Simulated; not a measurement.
Results of a calculation; reference values are marked as such.
Po IV, configuration [Hg] 6p1.

Level of theory: scalar-relativistic Kohn-Sham, SCAN, spin-polarised, spherical densities, finite nucleus; open shells are filled with parallel spins first (spin-orbit coupling, left out, can overturn this in heavy ions); meta-GGA in the generalised Kohn-Sham scheme; Fermi nuclear charge, rms radius 5.5628 fm (a radial shooting solver on a logarithmic mesh with Libxc functionals).

Energy parts (eV):
total: -603737.45
kinetic: 686775.15
electron-nucleus: -1508140.72
Hartree: 228606.77
exchange-correlation: -10978.65

Orbitals (lengths in bohr, moments of r in powers of bohr):
orbital,occ.,eigenvalue (eV),<r^4>
1s up,1,-93348.91,3.138e-07
1s down,1,-93348.89,3.138e-07
2s up,1,-16903.84,0.00004476
2s down,1,-16903.83,0.00004476
2p up,3,-14423.57,0.00003779
2p down,3,-14423.55,0.00003779
3s up,1,-4138.884,0.001595
3s down,1,-4138.869,0.001595
3p up,3,-3429.089,0.001804
3p down,3,-3429.071,0.001804
3d up,5,-2724.538,0.001391
3d down,5,-2724.518,0.001391
4s up,1,-992.2285,0.03420
4s down,1,-992.2094,0.03420
4p up,3,-758.6940,0.04612
4p down,3,-758.6764,0.04612
4d up,5,-493.8301,0.06124
4d down,5,-493.8039,0.06123
4f up,7,-204.2462,0.09162
4f down,7,-204.2037,0.09160
5s up,1,-204.0723,0.7715
5s down,1,-204.0864,0.7738
5p up,3,-137.7106,1.331
5p down,3,-137.7730,1.330
5d up,5,-62.8980,3.912
5d down,5,-62.7607,3.834
6s up,1,-44.2928,25.24
6s down,1,-43.5672,24.28
6p up,1,-30.5880,55.32

The highest occupied level is 6p up at -30.588 eV. The electron density at the nucleus is 3.486e+06 e/bohr^3 (large components only). The spin density at the nucleus is -5.25 e/bohr^3 (1s -0.28, 2s 0.12, 3s 0.62, 4s 0.92, 5s 4.99, 6s -11.63). Spin moment in Bohr magnetons: 1. The density falls to 0.001 e/bohr^3 at r = 3.67 bohr. For comparison, the ionisation energy in NIST's Atomic Spectra Database is 36 eV (theoretical). In exact Kohn-Sham theory the highest level is minus the ionisation energy, but local and semilocal functionals leave it too shallow, through self-interaction and a potential that decays too fast; potentials with the right tail come closer. Summed over all electrons, <r^2> = 44.17 bohr^2, which gives a Langevin (diamagnetic) susceptibility term of -35 x 10^-6 cm^3/mol.

Empty levels of this run are not shown, since the potential may be unsettled where no density lies.

Time and hardware: the calculation behind this took 0.25 s on one thread (processor not recorded).
